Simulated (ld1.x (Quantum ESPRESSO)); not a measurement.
# uranium: excitation energies, all-electron against PAW

uranium (U), PAW, made with ld1.x (Quantum ESPRESSO) 7.5 (PBEsol, scalar-relativistic). Core [Xe] 4f14 5d10, reference 5f3 6s2 6p6 6d1 7s2 7p0. Waves: 6s (bound): rcut 1.85, rcutus 2.40 bohr; 7s (bound): rcut 1.85, rcutus 2.40 bohr; 6p (bound): rcut 2.55, rcutus 3.25 bohr; 7p (bound, empty): rcut 2.55, rcutus 3.25 bohr; 6d (bound): rcut 3.20, rcutus 3.90 bohr; 6d channel at 0.15 Ry: rcut 3.20, rcutus 3.90 bohr; 5f (bound): rcut 1.10, rcutus 1.48 bohr; 5f channel at 1.05 Ry: rcut 1.10, rcutus 1.48 bohr. Local part: all-electron potential smoothed inside 3.35 bohr (lloc = -1). Core correction: a·sin(br)/r model core, default radius (ld1.x builds one for every PAW set, though the input has nlcc=.false.). Augmentation charge: PSQ, radius 0.80 bohr.

Energies are relative to the spin-unpolarised reference configuration 5f3 6s2 6p6 6d1 7s2 7p0; without spin polarisation the order of configurations can differ from experiment. Not all tests gave a result: test run stopped at test 4 of 7 (negative rho).

```csv
valence configuration,charge,ΔE all-electron (eV),error AE − PS (meV)
5f3 6s2 6p6 6d1 7s1 7p0,+1,6.745,-3.8
5f3 6s2 6p6 6d1 7s0 7p0,+2,18.778,-9.1
5f3 6s2 6p6 6d0 7s0 7p0,+3,36.891,-6.8
```

The calculation behind this took 3.6 s of wall time on one thread (processor not recorded).
